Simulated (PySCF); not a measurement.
Peak assignment

Numbering as in the mapped SMILES `[CH2:1]=[CH:2][SiH2:3][NH:4][C:5]([CH3:6])=[O:7]` (H(Xn): hydrogen on atom n). Ha(C1) is cis to Si3; Hb(C1) is trans to Si3.

No relativistic terms, one averaged value for each set of equivalent atoms, single conformer, no solvent. GFN2-xTB structure; shielding tensors at PBE0/pcSseg-1 (GIAO); PySCF.

δ = σ(ref) − σ, references computed at the same level: ¹³C (σ = 186.93 ppm) and ¹H (σ = 31.72 ppm) against TMS.

Problem. Assign these signals to the numbered atoms. ¹³C{¹H} NMR (computed): δ 177.9, 141.8, 139.1, 24.3.

Solution. 
177.9 → C5, amide carbonyl carbon: lone-pair donation from the attached heteroatom keeps it upfield of a ketone carbonyl
141.8 → C2, alkene CH: the olefinic region
139.1 → C1, terminal =CH2 carbon: as expected for a trigonal carbon in a double bond
24.3 → C6, methyl carbon α to a carbonyl: the adjacent C=O deshields it moderately

Problem. Assign these signals to the numbered atoms. ¹H NMR (600 MHz, computed): δ 6.47 (m, 1H), 6.45 (m, 1H), 5.98 (m, 1H), 5.09 (d, 2H), 4.46 (br s, 1H), 2.06 (s, 3H).

Solution. 
| δ (ppm) | atoms | environment | reason |
| --- | --- | --- | --- |
| 6.47 | H(C2) | hydrogen on an alkene CH | a vinylic proton, deshielded by the sp2 carbon and the C=C anisotropy |
| 6.45 | Hb(C1) | hydrogen on a terminal =CH2 carbon | attached to an sp2 carbon and in the plane of the double bond |
| 5.98 | Ha(C1) | hydrogen on a terminal =CH2 carbon | – |
| 5.09 | H(Si3) | hydrogen on a silicon bonded to C, N | – |
| 4.46 | H(N4) | hydrogen on an amide-type nitrogen | labile proton, position sensitive to the medium |
| 2.06 | H(C6) | hydrogen on a methyl carbon α to a carbonyl | α to C=O |

H(C2) and Hb(C1) lie closer than the usual error of such a calculation, so a measured spectrum could show them in the other order.

OH and NH positions are those of a molecule without intermolecular hydrogen bonds; in solution they move with solvent, concentration and temperature, and exchange usually removes their couplings. Shifts are as computed. Against solution values, carbons near 30 ppm lie about +3 ppm off and those near 130 ppm about +5 ppm. Of 1211 compounds with measured shifts, 218 miss one by over three times the rms of a fit or turn the order of signals round; such compounds aren't used in these exercises. Hydrogen bonding in solution deshields acid and N–H amide carbonyl carbons by as much as 10 ppm beyond these values. No couplings were computed; multiplicities are counted from neighbouring protons, with m where these are inequivalent, close in shift, in a saturated or five-membered ring or joined by F or P, and br s for small geminal =CH2 splittings.

The PBE0/pcSseg-1 NMR shielding run behind this (16 atoms in its input) needed 43 s of wall time on one thread of Arm Neoverse N1, with a peak memory of 0.76 GiB. The host was shared with other jobs, which can slow a run.
